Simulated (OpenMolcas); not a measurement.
Cu2+: moving the ligands

Cu2+ with 6 ligands (cyanide (C-bound)) in octahedral coordination (Oh) at 2.11 Å. A charge of +0.667 e stands 3.2 Å behind each ligand. Ligand basis ANO-RCC-VDZP.
```
Cu    0.0000    0.0000    0.0000
C     2.1100    0.0000    0.0000
N     3.2700    0.0000    0.0000
C     0.0000    2.1100    0.0000
N     0.0000    3.2700    0.0000
C    -2.1100    0.0000    0.0000
N    -3.2700    0.0000    0.0000
C     0.0000   -2.1100    0.0000
N     0.0000   -3.2700    0.0000
C     0.0000    0.0000    2.1100
N     0.0000    0.0000    3.2700
C     0.0000    0.0000   -2.1100
N     0.0000    0.0000   -3.2700
```

| Quantity | Value |
| --- | --- |
| Program | OpenMolcas 26.06 |
| Method | CASSCF |
| Basis | ANO-RCC-VTZP [6s5p3d2f1g] |
| Scalar Hamiltonian | DKH2, point nucleus |
| Active space | 9 electrons in 5 orbitals (3d) |
| State averaging | 2S+1 = 2 even, 5 roots |
| Spin-orbit coupling | state interaction with AMFI integrals over the reference wave functions |

Runs around this geometry, states (labels of O, the rotations of Oh). Energies in cm-1 above the lowest state or level, χT in cm3 K/mol; 10Dq is the gap between the two states.

```tsv
R (Å)	Ground state	First state of that spin	10Dq	First gap with spin-orbit (degeneracies)	χT at 300 K
2.01	2E	2T2 13938	13938	13221 (4, 2)	0.469
2.11	2E	2T2 10214	10214	9513 (4, 2)	0.510
2.16	2E	2T2 8778	8778	8089 (4, 2)	0.534
```

Taking |10Dq| as R^-n, n = -ln(8778 / 13938) / ln(2.16 / 2.01) = 6.4 between the shortest and longest distance. The point-charge formula for a cubic d site gives n = 5.

An orbital doublet at a regular site is open to a Jahn-Teller distortion, which this geometry leaves out. Ligand-to-metal charge-transfer states are missing. No π* orbital is active, which lowers the field, and the bond length is a model value, so 10Dq can be off either way by tens of per cent, and charge-transfer states below the high d-d states are missing. No measured value stands beside these numbers; the geometry is a model, was not optimised and need not be the one that this ion takes.

Timing: 3 timed runs behind this (inputs of 13 atoms) took 30 to 37 s of wall time each, on one thread of Arm Neoverse V1 or Arm Neoverse V2. Launch command: `OMP_NUM_THREADS=1 MOLCAS_MEM=2457 MOLCAS_PROJECT=a pymolcas a.inp > a.log`. The hosts were shared, so the times are rough.
